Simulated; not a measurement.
Nb, 41 electrons, occupied as [Kr] 4d4 5s1.

Method: scalar-relativistic Kohn-Sham, RPBE, spin-polarised, spherical densities, point nucleus; open shells are filled with parallel spins first (spin-orbit coupling, left out, can overturn this in heavy ions); computed with a radial shooting solver on a logarithmic mesh with Libxc functionals.

Energy parts (hartree):
part                       energy
total                 -3820.00045
kinetic                3933.24887
electron-nucleus      -9203.58875
Hartree                1569.42889
exchange-correlation   -119.08946

Orbitals (lengths in bohr, moments of r in powers of bohr):
[
 {"orbital": "1s up", "occ.": "1", "eigenvalue (hartree)": "-691.2258", "<1/r>": "42.40"},
 {"orbital": "1s down", "occ.": "1", "eigenvalue (hartree)": "-691.2258", "<1/r>": "42.40"},
 {"orbital": "2s up", "occ.": "1", "eigenvalue (hartree)": "-96.67037", "<1/r>": "9.527"},
 {"orbital": "2s down", "occ.": "1", "eigenvalue (hartree)": "-96.65872", "<1/r>": "9.528"},
 {"orbital": "2p up", "occ.": "3", "eigenvalue (hartree)": "-86.29917", "<1/r>": "9.272"},
 {"orbital": "2p down", "occ.": "3", "eigenvalue (hartree)": "-86.29063", "<1/r>": "9.272"},
 {"orbital": "3s up", "occ.": "1", "eigenvalue (hartree)": "-16.11430", "<1/r>": "3.253"},
 {"orbital": "3s down", "occ.": "1", "eigenvalue (hartree)": "-16.10832", "<1/r>": "3.253"},
 {"orbital": "3p up", "occ.": "3", "eigenvalue (hartree)": "-12.72526", "<1/r>": "3.091"},
 {"orbital": "3p down", "occ.": "3", "eigenvalue (hartree)": "-12.71850", "<1/r>": "3.091"},
 {"orbital": "3d up", "occ.": "5", "eigenvalue (hartree)": "-7.19240", "<1/r>": "2.855"},
 {"orbital": "3d down", "occ.": "5", "eigenvalue (hartree)": "-7.18159", "<1/r>": "2.854"},
 {"orbital": "4s up", "occ.": "1", "eigenvalue (hartree)": "-2.15452", "<1/r>": "1.165"},
 {"orbital": "4s down", "occ.": "1", "eigenvalue (hartree)": "-2.08374", "<1/r>": "1.176"},
 {"orbital": "4p up", "occ.": "3", "eigenvalue (hartree)": "-1.28289", "<1/r>": "1.021"},
 {"orbital": "4p down", "occ.": "3", "eigenvalue (hartree)": "-1.20058", "<1/r>": "1.035"},
 {"orbital": "4d up", "occ.": "4", "eigenvalue (hartree)": "-0.13530", "<1/r>": "0.6313"},
 {"orbital": "5s up", "occ.": "1", "eigenvalue (hartree)": "-0.16246", "<1/r>": "0.3546"}
]

The highest occupied level is 4d up at -3.682 eV. For comparison, the ionisation energy in NIST's Atomic Spectra Database is 6.759 eV (measured). In exact Kohn-Sham theory the highest level is minus the ionisation energy, but local and semilocal functionals leave it too shallow, through self-interaction and a potential that decays too fast; potentials with the right tail come closer. Spin moment in Bohr magnetons: 5.

Time and hardware: the calculation behind this took 0.2 s on one thread of Arm Neoverse V2. The host was shared with other jobs, which can slow a run.
